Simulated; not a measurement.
Species: Fl I. Configuration: [Rn] 5f14 6d8 7s2 7p4 (a chosen configuration; the ground configuration is not known). Method: Dirac Kohn-Sham, PBE, spin-unpolarised, spherical densities, finite nucleus; open shells fill j = l - 1/2 first; Fermi nuclear charge, rms radius 6.1 fm (estimated from 0.836 A^(1/3) + 0.57 fm); computed with a radial shooting solver on a logarithmic mesh with Libxc functionals.

Spin-orbit splittings of the eigenvalues, e(l+1/2) - e(l-1/2), with zeta = 2 splitting/(2l+1) and mean radii in bohr:

| shell | occ. | splitting (eV) | zeta (eV) | <r> j=l-1/2 | <r> j=l+1/2 |
|---|---|---|---|---|---|
| 2p | 6 | 12010 | 8009 | 0.02992 | 0.04369 |
| 3p | 6 | 2913 | 1942 | 0.09524 | 0.1198 |
| 3d | 10 | 485.8 | 194.3 | 0.1020 | 0.1085 |
| 4p | 6 | 834.7 | 556.5 | 0.2170 | 0.2615 |
| 4d | 10 | 132.1 | 52.82 | 0.2527 | 0.2643 |
| 4f | 14 | 39.08 | 11.16 | 0.2434 | 0.2488 |
| 5p | 6 | 241.9 | 161.2 | 0.4437 | 0.5302 |
| 5d | 10 | 33.81 | 13.52 | 0.5583 | 0.5836 |
| 5f | 14 | 7.381 | 2.109 | 0.6659 | 0.6815 |
| 6p | 6 | 53.14 | 35.42 | 0.9373 | 1.157 |
| 6d | 8 | 4.663 | 1.865 | 1.442 | 1.540 |
| 7p | 4 | 5.337 | 3.558 | 2.502 | 3.526 |

The run behind this took 0.28 s (wall time) on one thread (processor not recorded).
